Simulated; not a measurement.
Np53+, configuration [Kr] 4d4.

Calculated with a radial shooting solver on a logarithmic mesh with Libxc functionals: scalar-relativistic Kohn-Sham, PBE, spin-unpolarised, spherical densities, point nucleus.

Energy parts (eV):
| part | energy |
|---|---|
| total | -725975.28 |
| kinetic | 869124.77 |
| electron-nucleus | -1726094.13 |
| Hartree | 140954.85 |
| exchange-correlation | -9960.77 |

Orbitals (lengths in bohr, moments of r in powers of bohr; <r^-3> diverges for s and p1/2; r(90%) holds 90 % of the orbital's charge):
orbital	occ.	eigenvalue (eV)	r(90%)	<r^-3>
1s	2	-122034.2	0.0249	-
2s	2	-25184.87	0.0880	-
2p	6	-21311.66	0.0862	49840
3s	2	-8386.323	0.211	-
3p	6	-7306.460	0.221	12500
3d	10	-6415.346	0.206	1377
4s	2	-3860.844	0.411	-
4p	6	-3467.352	0.435	4170
4d	4	-3113.844	0.441	453.1
5s	0	-2204.485	0.691	-
5p	0	-2026.577	0.729	1829

The highest occupied level is 4d at -3113.8 eV. For comparison, the ionisation energy in NIST's Atomic Spectra Database is 3181 eV (theoretical). In exact Kohn-Sham theory the highest level is minus the ionisation energy; the functional's error, spin-orbit coupling or QED terms that a run lacks, the filling of open shells and the uncertainty of a tabulated value can all part the two.

Beside tabulated values, note that spin-unpolarised runs miss the spin-polarisation part of the exchange energy of open shells, and scalar-relativistic runs lack spin-orbit coupling.

The calculation behind this took 0.11 s on one thread (processor not recorded).
